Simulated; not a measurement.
Molecule: difluoro(dimethyl)silane, C₂H₆F₂Si, charge 0, multiplicity 1. 
Coordinates optimised at B3LYP-D3(BJ)/def2-TZVP:
```xyz
11

Si     0.0009     0.0310    -0.0062
F      0.0726     1.2283     1.0557
F     -0.0176     0.7265    -1.4492
C     -1.5897    -0.8810     0.2337
C      1.5371    -0.9873     0.1424
H     -2.4411    -0.2061     0.1292
H     -1.6335    -1.3313     1.2275
H     -1.6958    -1.6782    -0.5048
H      1.6080    -1.4415     1.1328
H      1.5457    -1.7885    -0.5995
H      2.4249    -0.3716    -0.0129
```

Quantity: atomisation energy (electronic, to ground-state atoms), in kcal/mol. Correlated levels leave the core frozen unless marked. UHF or UKS for open shells. Spin-orbit coupling is left out. Non-relativistic. The coupled-cluster limit lacks core correlation, which all-electron functionals hold. CBS marks a two-point X^-3 extrapolation of the correlation energy; Hartree-Fock from the larger set.

```json
[
 {"level": "BLYP/def2-TZVPD", "program": "unnamed code", "atomisation energy (kcal/mol)": "1039.4"},
 {"level": "B3LYP-D3(BJ)/def2-TZVPD", "program": "unnamed code + dftd3", "atomisation energy (kcal/mol)": "?"},
 {"level": "PBE0-D4/def2-TZVP", "program": "unnamed code + dftd4", "atomisation energy (kcal/mol)": "1053.8"},
 {"level": "r2SCANh-D4/def2-TZVPD", "program": "unnamed code + dftd4", "atomisation energy (kcal/mol)": "?"},
 {"level": "CAM-B3LYP-D3(BJ)/def2-TZVPD", "program": "unnamed code + dftd3", "atomisation energy (kcal/mol)": "?"},
 {"level": "CCSD/STO-3G", "program": "unnamed code", "atomisation energy (kcal/mol)": "1002.0"},
 {"level": "CCSD(T)/CBS(aug-cc-pV(T+d)Z,aug-cc-pV(Q+d)Z)", "program": "unnamed code", "atomisation energy (kcal/mol)": "1063.2"}
]
```

Task: What belongs in the gaps?

Result: 
- B3LYP-D3(BJ)/def2-TZVPD, atomisation energy (kcal/mol): 1054.8
- r2SCANh-D4/def2-TZVPD, atomisation energy (kcal/mol): 1054.4
- CAM-B3LYP-D3(BJ)/def2-TZVPD, atomisation energy (kcal/mol): 1062.1
